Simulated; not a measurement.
Reactions of `[SiH3][SiH](S)Br`.

Gas-phase electronic energies from the program, PBE0-D4/def2-TZVP geometries. CCSD(T)/CBS is the MP2 limit (def2-TZVPP, def2-QZVPP) plus CCSD(T) − MP2 in def2-TZVPP, frozen cores. This one scheme is used for every species. Functionals use def2-TZVPP. For Br outer-core shells are correlated without core-valence functions, which leaves a few kJ/mol of doubt a bond. Scalar relativity is left out up to krypton. One conformer a species, not always the lowest.

| reaction | CCSD(T)/CBS(def2) (eV) |
| --- | --- |
| `[SiH3][SiH](S)Br` → `[SiH3]Br` + `[SiH]S` | 1.78 |
| `[SiH3][SiH](S)Br` + `CF` → `FC[SiH]([SiH3])S` + HBr | 1.24 |
| `[SiH3][SiH](S)Br` → `[SiH3]S` + `[SiH]Br` | ? |
| `[SiH3][SiH](S)Br` + `BN` → `BN[SiH]([SiH3])S` + HBr | 0.51 |
| `[SiH3][SiH](S)Br` + HBr → `[SiH3][SiH](Br)Br` + H₂S | -0.36 |
| `[SiH3][SiH](S)Br` + NH₃ → `N[SiH]([SiH3])Br` + H₂S | ? |
| `[SiH3][SiH](S)Br` + H₂ → `[SiH3][SiH2]S` + HBr | ? |
| `[SiH3][SiH](S)Br` + CH₃OH → `CO[SiH]([SiH3])S` + HBr | -0.02 |
| `[SiH3][SiH](S)Br` + CH₄ → `C[SiH](S)Br` + SiH₄ | -0.02 |
| `[SiH3][SiH](S)Br` + H₂O → `O[SiH](S)Br` + SiH₄ | -1.02 |

(1) Fill in the missing values. (Best estimate.)

Largest T1 diagnostic: 0.016, for `[SiH]S`.

## Answers

(1) The program gave: `[SiH3][SiH](S)Br` → `[SiH3]S` + `[SiH]Br`: +2.09 eV; `[SiH3][SiH](S)Br` + NH₃ → `N[SiH]([SiH3])Br` + H₂S: +0.04 eV; `[SiH3][SiH](S)Br` + H₂ → `[SiH3][SiH2]S` + HBr: +0.84 eV.

Wall times of runs on species here (2 to 13 atoms): PBE0-D4/def2-TZVPP single point (23 runs), 0.05 to 14 s each; PBE0-D4/def2-TZVP vibrational analysis (22 runs), 0.15 s to 10 min each. They ran on 2 to 4 threads of various AMD EPYC, Arm Neoverse and Intel Xeon processors (where recorded). Some hosts were shared with other jobs. The program was a development build.
